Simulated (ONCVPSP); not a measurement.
## Scattering properties, ONCV potential for chlorine

* Element: chlorine
* Generator: ONCVPSP 4.0.1
* Type: optimised norm-conserving Vanderbilt (ONCV)
* Functional: PBE
* Relativity: scalar-relativistic
* Frozen core: [Ne]
* Valence charge: 7
* Reference configuration: 3s1 3p6
* Partial waves: 3s: rc 1.20 bohr, ncon 4, nbas 7, qcut 5.9 1/bohr, 1 projector; 3p: rc 1.20 bohr, ncon 4, nbas 9, qcut 5.5 1/bohr, 2 projectors, debl 3 Ha; d scattering state at 0.18 Ha: rc 1.10 bohr, ncon 4, nbas 9, qcut 7.5 1/bohr, 2 projectors, debl 3 Ha
* Local potential: polynomial inside 0.95 bohr (lpopt 3, dvloc0 0 Ha)
* Core correction: Teter function, fcfact 5.5, rcfact 1.8

The phase is arctan(r·R′/R) of the radial function R(r), unwrapped; energies in Ha, scanned from -2 to 5 Ha. A pole is an energy at which the radial function vanishes at the test radius. The pseudo phase is shifted by a multiple of π to meet the all-electron one at the reference energy, and phase errors are pseudo minus all-electron; the curves can meet again beyond the range given. Levels narrower than the energy grid can be missing from the lists of poles.

Question: For each channel, where are the poles, and over which energies does the pseudopotential scatter like the atom?

Answer:

| channel | radius (bohr) | reference energy (Ha) | poles, all-electron | poles, pseudo | unbroken range about the reference energy with phases within 0.05 rad | phase error 1 Ha above the reference energy (rad) |
| --- | --- | --- | --- | --- | --- | --- |
| s | 1.22 | -0.78 | 4.64 | 2.28 | below 1.4 | -0.013 |
| p | 1.22 | -0.34 | 4.96 | 4.91 | the whole range | -0.000 |
| d | 1.12 | 0.18 | none | none | the whole range | +0.000 |

Phases in the p channel:

| E (Ha) | all-electron | pseudo |
| --- | --- | --- |
| -1.98 | 0.663 | 0.658 |
| -1.80 | 0.582 | 0.578 |
| -1.62 | 0.489 | 0.486 |
| -1.44 | 0.383 | 0.380 |
| -1.26 | 0.262 | 0.260 |
| -1.08 | 0.128 | 0.126 |
| -0.90 | -0.017 | -0.017 |
| -0.72 | -0.166 | -0.167 |
| -0.54 | -0.314 | -0.315 |
| -0.36 | -0.456 | -0.456 |
| -0.18 | -0.585 | -0.585 |
| 0.00 | -0.701 | -0.701 |
| 0.18 | -0.803 | -0.803 |
| 0.36 | -0.891 | -0.891 |
| 0.54 | -0.967 | -0.968 |
| 0.72 | -1.034 | -1.034 |
| 0.90 | -1.091 | -1.091 |
| 1.08 | -1.141 | -1.141 |
| 1.26 | -1.185 | -1.185 |
| 1.44 | -1.224 | -1.224 |
| 1.62 | -1.258 | -1.259 |
| 1.80 | -1.289 | -1.290 |
| 1.98 | -1.317 | -1.317 |
| 2.16 | -1.342 | -1.342 |
| 2.34 | -1.365 | -1.365 |
| 2.52 | -1.386 | -1.386 |
| 2.70 | -1.405 | -1.405 |
| 2.88 | -1.423 | -1.423 |
| 3.06 | -1.440 | -1.440 |
| 3.24 | -1.455 | -1.456 |
| 3.42 | -1.470 | -1.470 |
| 3.60 | -1.484 | -1.484 |
| 3.78 | -1.497 | -1.497 |
| 3.96 | -1.509 | -1.510 |
| 4.14 | -1.521 | -1.522 |
| 4.32 | -1.533 | -1.534 |
| 4.50 | -1.544 | -1.546 |
| 4.68 | -1.554 | -1.557 |
| 4.86 | -1.565 | -1.568 |

Run time: the ONCVPSP run behind this took 3.5 s of wall time on one thread (processor not recorded). Command: `oncvpsp.x < Cl.dat > Cl.out`.
